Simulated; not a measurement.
Results at the PBE0-D4/def2-TZVP geometry: HOMO energy (ωB97M-V/def2-TZVPP) -9.96 eV; HOMO energy (PBE0/def2-TZVPP) -7.91 eV; HOMO–LUMO gap (ωB97M-V/def2-TZVPP) 9.57 eV.

Which molecule gave them?
A. `CC(=O)C#N`
B. `CC(=O)OC(C)=O`
C. `[S+]#[Ge-]`
D. `CC(=O)I`

C. The others give `CC(=O)C#N`: -11.26, -8.80, 11.08; `CC(=O)I`: -9.70, -7.53, 10.62; `CC(=O)OC(C)=O`: -10.48, -8.08, 12.07.

Wall times of runs on species here: PBE0-D4/def2-TZVP vibrational analysis (4 runs), 13 s to 2.4 min each. They ran on 2 to 4 threads of AMD EPYC 7R13 or Arm Neoverse V1, plus one NVIDIA H100 GPU for 2 of the runs. Shared hosts and GPUs; development build.
